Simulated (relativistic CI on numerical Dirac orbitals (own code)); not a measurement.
Computed by Dirac-Coulomb-Breit CI, KLI orbitals optimised for each configuration, model QED (radiative potential, 1s self-energy scaled to tabulated hydrogen-like ionisation energies), unscaled Slater integrals (own radial code, finite nucleus).

The strongest absorption lines from the ground level of an ion, among the configurations computed and to levels below about 22500 eV (vacuum wavelength in nm, gf): 0.06382 (0.85), 0.06810 (0.93), 0.06813 (1.5), 0.06815 (1.9), 0.07118 (0.68), 0.08433 (4.1), 0.08444 (1.3), 0.27982 (0.52).

Task: Which ion is it?
A. Pa⁸¹⁺
B. Pa⁸³⁺
C. Pa⁸⁵⁺
D. Cf⁹⁰⁺

Result: B. Pa⁸³⁺ has 8 electrons and the ground level 2s2 2p4 3P_2; the strongest line goes to 2s2 2p3 3d 3D°_3. The pattern of lines fixes the number of electrons, and along that sequence the line energies rise steadily with the charge (about as its square where n changes within one kind of shell, about linearly where n is kept but much faster in heavy ions where fine structure, which grows about as Z⁴, sets the gap, and irregularly where shells cross), which fixes Z. Configurations outside the model, such as inner-shell arrays, can give stronger lines. At this charge energies of transitions that change n are usually good to better than 1 %, and those within a shell (Δn = 0) to a few per cent.

LS names give the leading component of a level, which can be under half, so a name can repeat, a term be missing and a line seem to break the LS rules.

Time and hardware: the calculation behind this took 0.6 s on one thread (processor not recorded).
